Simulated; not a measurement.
`N=CB[SiH3]` + `[SiH3]S` → `[SiH3]BS[SiH3]` + `C=N` at 700 K and 1 bar (ligand exchange at a B–C bond).

Program: an electronic-structure code. Geometries: PBE0-D4/def2-TZVP. ΔE: electronic, gas phase. CCSD(T)/CBS is the MP2 limit (def2-TZVPP, def2-QZVPP) plus CCSD(T) − MP2 in def2-TZVPP, frozen cores. This one scheme is used for every species. Each species was taken in one conformer, which may not be the lowest.

```csv
species,CCSD(T)/CBS energy (Eh),H − E (kJ/mol),S (J/(mol·K))
`N=CB[SiH3]`,-410.16748,249.5,448.0
`[SiH3]S`,-689.27336,135.5,340.5
`[SiH3]BS[SiH3]`,-1004.95639,255.7,501.8
`C=N`,-94.52360,135.6,268.6
```

H − E and S are ideal-gas, rigid-rotor, harmonic terms from PBE0-D4/def2-TZVP, for one conformer and one mirror image of each species. 1 Eh = 2625.50 kJ/mol, R = 8.31446 J/(mol·K).

Problem. By hand: ΔE, ΔH, ΔS and ΔG.

Solution. ΔE = (-1004.95639) + (-94.52360) − (-410.16748) − (-689.27336) = -0.03915 Eh = -102.8 kJ/mol. Δ(H − E) = 255.7 + 135.6 − 249.5 − 135.5 = 6.3, so ΔH = -96.5 kJ/mol. ΔS = 501.8 + 268.6 − 448.0 − 340.5 = -18.1 J/(mol·K). ΔG = -96.5 − 700 × (-18.1)/1000 = -83.8 kJ/mol.

Problem. By hand: the equilibrium constant, and the temperature at which ΔG would vanish if ΔH and ΔS stayed fixed.

Solution. log₁₀ K = −ΔG/(RT ln 10) = 6.3. ΔG = 0 at ΔH/ΔS = 5331 K, far beyond where these terms or the molecules hold.

ΔH outweighs TΔS. A doubt of 5 kJ/mol in ΔE shifts log₁₀ K by 0.4 here. Other conformers and mirror images would add mixing entropy, several J/(mol·K) or more a flexible species. Modes under 60 cm⁻¹, often nearly free rotors, make the harmonic entropy too high. These are equilibria of isolated gas molecules and say nothing of rates. Largest T1 diagnostic: 0.015 (customary marks: 0.02 for closed shells, 0.045 for open ones).

Wall-clock times of runs on species here (5 to 11 atoms): PBE0-D4/def2-TZVPP single point (4 runs), 0.8 to 5.5 s each on 2 to 4 threads; PBE0-D4/def2-TZVP relaxation (4 runs), 7.5 s to 2.4 min each on 2 to 4 threads; CCSD(T)/def2-QZVPP single point, 21 s on 2 threads; PBE0-D4/def2-TZVP vibrational analysis (4 runs), 11 s to 4 min each on 2 to 4 threads. They ran on Arm Neoverse N1 or Arm Neoverse V2 (where recorded). Some hosts were shared with other jobs. The program was a development build.
